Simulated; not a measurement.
Species: Cs4+. Configuration: [Kr] 4d10 5s1.5 5p3 6p0.5 (fractional occupations, a model configuration). All-electron calculation, Dirac Kohn-Sham, BP86, spin-unpolarised, spherical densities, point nucleus; open shells fill j = l - 1/2 first. Program: a radial shooting solver on a logarithmic mesh with Libxc functionals.

Spin-orbit splittings of the eigenvalues, e(l+1/2) - e(l-1/2), with zeta = 2 splitting/(2l+1) and mean radii in bohr:

| shell | occ. | splitting (eV) | zeta (eV) | <r> j=l-1/2 | <r> j=l+1/2 |
|---|---|---|---|---|---|
| 2p | 6 | 352.5 | 235.0 | 0.09402 | 0.09991 |
| 3p | 6 | 67.55 | 45.03 | 0.2887 | 0.3004 |
| 3d | 10 | 14.34 | 5.736 | 0.2713 | 0.2750 |
| 4p | 6 | 13.84 | 9.226 | 0.7193 | 0.7465 |
| 4d | 10 | 2.314 | 0.9257 | 0.8248 | 0.8347 |
| 5p | 3 | 2.248 | 1.498 | 1.791 | 1.852 |
| 6p | 0.5 | 0.6062 | 0.4041 | 3.728 | 3.818 |

The calculation behind this took 0.2 s of wall time on one thread (processor not recorded).
